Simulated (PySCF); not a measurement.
# A survey of $^{15}$N NMR shifts

Computational details: geometry: GFN2-xTB, PBE0/pcSseg-1 with gauge-including orbitals, in PySCF 2.14.0 with density-fitted response routines (no solvent, non-relativistic, rapidly exchanging positions averaged, single conformer).

Shieldings were converted by a linear fit to measured shifts: $^{15}$N: δ = -148.07 − 0.921σ (rms 6.3 ppm, 71 shifts vs CH3NO2, solution or neat liquid). A few per cent of atoms miss by over 2 rms, more outside the fitted compound classes.

Q: Give the $^{15}$N shifts of `CC(=O)CC#C[Si@H](N)[SiH3]`, `CN(Cc1cccs1)[SiH2]S`, `CO/C=P/N1CCCC1`, `CCN[SiH2][SiH2]P`.

A: 
| compound | environment | δ (ppm) |
| --- | --- | --- |
| CC(=O)CC#C[Si@H](N)[SiH3] | nitrogen bonded to Si, 2 H | -378.9 |
| CN(Cc1cccs1)[SiH2]S | nitrogen bonded to 2 C, Si | -357.9 |
| CO/C=P/N1CCCC1 | nitrogen bonded to 2 C, P, in a 5-membered ring | -361.2 |
| CCN[SiH2][SiH2]P | nitrogen bonded to C, Si, H | -370.9 |

Q: Order these by $^{15}$N shift, lowest first.
A. CCN[SiH2][C@@H](C)C(F)(F)F
B. C[Si@@H](N[SiH3])C1(F)CC1
C. CSc1ccpc([SiH3])n1
D. N#Cc1cpc(F)pc1

A: B (-395.1 ppm, nitrogen bonded to 2 Si, H), A (-367.0 ppm, nitrogen bonded to C, Si, H), D (-103.8 ppm, nitrile nitrogen), C (-42.3 ppm, pyridine-type ring nitrogen).

Time and hardware: 8 timed runs behind this (PBE0/pcSseg-1 NMR shielding; inputs of 11 to 22 atoms) took 21 s to 2.6 min of wall time each (median 86 s), on one thread of various Arm Neoverse and Intel Xeon processors (where recorded). Some hosts were shared, so the times are rough.
